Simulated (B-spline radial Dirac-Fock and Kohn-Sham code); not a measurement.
# Successive ionisation energies of thorium: Dirac-Fock against NIST

The computed values come from an atomic code on a B-spline grid: Dirac-Fock ΔSCF + Breit + QED. Each value is the difference of the configuration-average energies of two neighbouring ions in their tabulated ground configurations. No correlation. NIST's values refer to the lowest levels; many for high charge states are themselves semi-empirical or theoretical. Where a p, d or f shell is open in either ion the computed value averages over both j values and all terms, while the table refers to the lowest levels; that difference holds spin-orbit splitting (largest in heavy or highly charged ions), term energies where several electrons share open shells, and correlation, and it can reach 10 % or more.

```
  ion      configuration  computed (eV)    NIST (eV)            kind  NIST − computed (eV)
Th⁵⁸⁺  [Ar] 3d10 4s2 4p2         3762.2     3943 ± 6     theoretical               +180.84
Th⁵⁹⁺  [Ar] 3d10 4s2 4p1         3837.7     4025 ± 7     theoretical               +187.35
Th⁶⁰⁺      [Ar] 3d10 4s2         4230.3    4230 ± 10     theoretical                 -0.34
Th⁶¹⁺      [Ar] 3d10 4s1         4312.5     4313 ± 4  semi-empirical                 +0.54
Th⁶²⁺          [Ar] 3d10         7040.7    6972 ± 15     theoretical                -68.67
Th⁶³⁺           [Ar] 3d9         7208.3    7130 ± 19     theoretical                -78.30
Th⁶⁴⁺           [Ar] 3d8         7377.5    7299 ± 24     theoretical                -78.53
Th⁶⁵⁺           [Ar] 3d7         7548.4    7480 ± 30     theoretical                -68.36
Th⁶⁶⁺           [Ar] 3d6         7720.8    7650 ± 40     theoretical                -70.78
Th⁶⁷⁺           [Ar] 3d5         7894.8    7810 ± 40     theoretical                -84.79
Th⁶⁸⁺           [Ar] 3d4         8070.4    8180 ± 50     theoretical               +109.61
Th⁶⁹⁺           [Ar] 3d3         8247.6    8350 ± 50     theoretical               +102.41
Th⁷⁰⁺           [Ar] 3d2         8426.4    8550 ± 60     theoretical               +123.62
Th⁷¹⁺           [Ar] 3d1         8606.8    8720 ± 60     theoretical               +113.23
Th⁷²⁺       [Ne] 3s2 3p6         9521.0    9220 ± 70     theoretical               -301.02
Th⁷³⁺       [Ne] 3s2 3p5         9682.9    9370 ± 90     theoretical               -312.89
Th⁷⁴⁺       [Ne] 3s2 3p4         9845.8    9540 ± 90     theoretical               -305.78
Th⁷⁵⁺       [Ne] 3s2 3p3        10009.7   9690 ± 100     theoretical               -319.67
Th⁷⁶⁺       [Ne] 3s2 3p2        10174.6  10790 ± 110     theoretical               +615.43
```

**Question.** Where in this range is the largest relative jump, and why?

**Answer.** From Th⁶¹⁺ (4312.5 eV) to Th⁶²⁺ (7040.7 eV), a factor of 1.63. The configuration goes from [Ar] 3d10 4s1 to [Ar] 3d10, so the next electron comes out of a deeper subshell.
